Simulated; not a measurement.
Neutral bohrium, 107 electrons, occupied as [Rn] 5f14 6d5 7s2.

All-electron calculation, Dirac Kohn-Sham, LB94 model potential, spin-unpolarised, spherical densities, finite nucleus; open shells fill j = l - 1/2 first; Fermi nuclear charge, rms radius 5.97 fm (estimated from 0.836 A^(1/3) + 0.57 fm). Program: a radial shooting solver on a logarithmic mesh with Libxc functionals.

Energy parts (eV):
part                   energy
kinetic            1551872.93
electron-nucleus  -3084875.12
Hartree             413235.28
(The LB94 potential has no energy functional, so no total or exchange-correlation energy is given.)

Orbitals (lengths in bohr, moments of r in powers of bohr; <r^-3> diverges for s and p1/2):
\begin{tabular}{lrrrrr}
orbital & occ. & eigenvalue (eV) & <r^-3> & <1/r> & <r> \\ \hline
1s1/2 & 2 & -169750.3 & - & 166.4 & 0.01068 \\
2s1/2 & 2 & -33761.26 & - & 43.86 & 0.04386 \\
2p1/2 & 2 & -32845.05 & - & 44.27 & 0.03445 \\
2p3/2 & 4 & -24394.31 & 62430 & 27.26 & 0.04697 \\
3s1/2 & 2 & -8930.112 & - & 15.55 & 0.1155 \\
3p1/2 & 2 & -8482.594 & - & 15.56 & 0.1072 \\
3p3/2 & 4 & -6462.866 & 16580 & 11.04 & 0.1295 \\
3d3/2 & 4 & -5750.875 & 2998 & 10.94 & 0.1106 \\
3d5/2 & 6 & -5386.272 & 2073 & 10.20 & 0.1169 \\
4s1/2 & 2 & -2482.003 & - & 6.632 & 0.2486 \\
4p1/2 & 2 & -2266.188 & - & 6.556 & 0.2444 \\
4p3/2 & 4 & -1703.951 & 4720 & 5.010 & 0.2857 \\
4d3/2 & 4 & -1362.356 & 829.9 & 4.847 & 0.2778 \\
4d5/2 & 6 & -1267.201 & 554.2 & 4.586 & 0.2891 \\
4f5/2 & 6 & -818.4927 & 148.8 & 4.370 & 0.2690 \\
4f7/2 & 8 & -790.9611 & 135.9 & 4.272 & 0.2744 \\
5s1/2 & 2 & -610.4836 & - & 3.068 & 0.4956 \\
5p1/2 & 2 & -516.7772 & - & 2.966 & 0.5058 \\
5p3/2 & 4 & -360.2894 & 1292 & 2.346 & 0.5917 \\
5d3/2 & 4 & -222.7883 & 201.0 & 2.136 & 0.6343 \\
5d5/2 & 6 & -200.3484 & 130.5 & 2.025 & 0.6615 \\
5f5/2 & 6 & -43.1217 & 23.22 & 1.598 & 0.8200 \\
5f7/2 & 8 & -39.0046 & 20.64 & 1.553 & 0.8422 \\
6s1/2 & 2 & -102.7075 & - & 1.317 & 1.050 \\
6p1/2 & 2 & -71.4697 & - & 1.201 & 1.138 \\
6p3/2 & 4 & -42.8334 & 218.4 & 0.9351 & 1.395 \\
6d3/2 & 4 & -9.8116 & 16.93 & 0.6378 & 2.043 \\
6d5/2 & 1 & -8.0432 & 9.745 & 0.5817 & 2.239 \\
7s1/2 & 2 & -11.3268 & - & 0.4495 & 2.832 \\
\end{tabular}

The highest occupied level is 6d5/2 at -8.043 eV. The density falls to 0.001 e/bohr^3 at r = 4.59 bohr. The electron density at the nucleus is 2.249e+07 e/bohr^3. For comparison, the ionisation energy in NIST's Atomic Spectra Database is 7.7 eV (semi-empirical). In exact Kohn-Sham theory the highest level is minus the ionisation energy, but local and semilocal functionals leave it too shallow, through self-interaction and a potential that decays too fast; potentials with the right tail come closer. Summed over all electrons, <r^2> = 80.07 bohr^2, which gives a Langevin (diamagnetic) susceptibility term of -63.4 x 10^-6 cm^3/mol.

Beside tabulated values, note that spin-unpolarised runs miss the spin-polarisation part of the exchange energy of open shells.

Timing: the calculation behind this needed 2.7 s of wall time on one thread (processor not recorded).
